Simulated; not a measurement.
Q: The mean radii <r> (bohr) of the occupied orbitals of an atom or ion are listed with their occupations. Method: scalar-relativistic Kohn-Sham, BLYP, spin-polarised, spherical densities, finite nucleus; Fermi nuclear charge, rms radius of each element as measured or else 0.836 A^(1/3) + 0.57 fm; computed with a radial shooting solver on a logarithmic mesh with Libxc functionals.

orbital  occ.      <r>
1s          2  0.01504
2s          2  0.06320
2p          6  0.05793
3s          2   0.1611
3p          6   0.1631
3d         10   0.1473
4s          2   0.3227
4p          6   0.3348

Name the element and its charge. Open shells, if any, are filled with parallel spins first.

A: Z = 86, radon, charge +50: Rn50+ in [Kr]. The 1s radius gives Z: for a bare nucleus <r> = (2 gamma + 1)/(2Z) with gamma = sqrt(1 - (Z/c)^2), 0.01487 bohr for Z = 86, and screening makes it slightly larger (0.01504 here). The occupations add up to 36, and the charge is Z minus that.

The calculation behind this took 0.17 s on one thread (processor not recorded).
